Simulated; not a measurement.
`CC(C)(C)S(C)(=O)=O` + `N[Si](O)([SiH3])Cl` → `CO[Si](N)([SiH3])Cl` + `CC(C)S(C)(=O)=O`  (substitution at a C–C bond)

Gas-phase electronic energies from the program, PBE0-D4/def2-TZVP geometries. CCSD(T)/CBS is the MP2 limit (def2-TZVPP, def2-QZVPP) plus CCSD(T) − MP2 in def2-TZVPP, frozen cores. Functionals use def2-TZVPP. B3LYP here is the variant with VWN-RPA as its local correlation; programs differ in this. One conformer a species, not always the lowest.

CCSD(T)/CBS gives +59.6 kJ/mol.

Question: Another level gave +59.1 kJ/mol. Which?
A. PBE0-D4/def2-TZVPP
B. B3LYP-D4/def2-TZVPP
C. CCSD(T)/def2-TZVPP
D. B3LYP/def2-TZVPP

Answer: C. CCSD(T)/def2-TZVPP 59.1, B3LYP-D4 48.1, PBE0-D4 55.0, B3LYP 40.5 kJ/mol.

Largest T1 diagnostic among the species: 0.014.

The D4 term adds +7.6 kJ/mol with B3LYP and +4.0 kJ/mol with PBE0; it sums over pairs of atoms, weighted by their polarisabilities, and B3LYP, whose exchange is more repulsive, gets the larger term. In def2-TZVPP, CCSD(T) changes the Hartree–Fock value by +25.2 kJ/mol (the triples alone add +3.3 kJ/mol) and MP2 changes it by +32.7 kJ/mol.

CCSD(T)/CBS has its own doubt, a few kJ/mol and more with outer-core shells, so smaller differences from it don't rank the levels.

Wall-clock times of runs on species here (11 to 20 atoms): PBE0-D4/def2-TZVPP single point (4 runs), 1.8 to 4.9 s each on 2 to 4 threads, plus one NVIDIA H100 GPU for 3 of the runs; PBE0-D4/def2-TZVP vibrational analysis, 3 min on 4 threads. They ran on AMD EPYC 7R13 or Arm Neoverse V1. The hosts and some GPUs were shared, so the times are rough. The program was a development build.
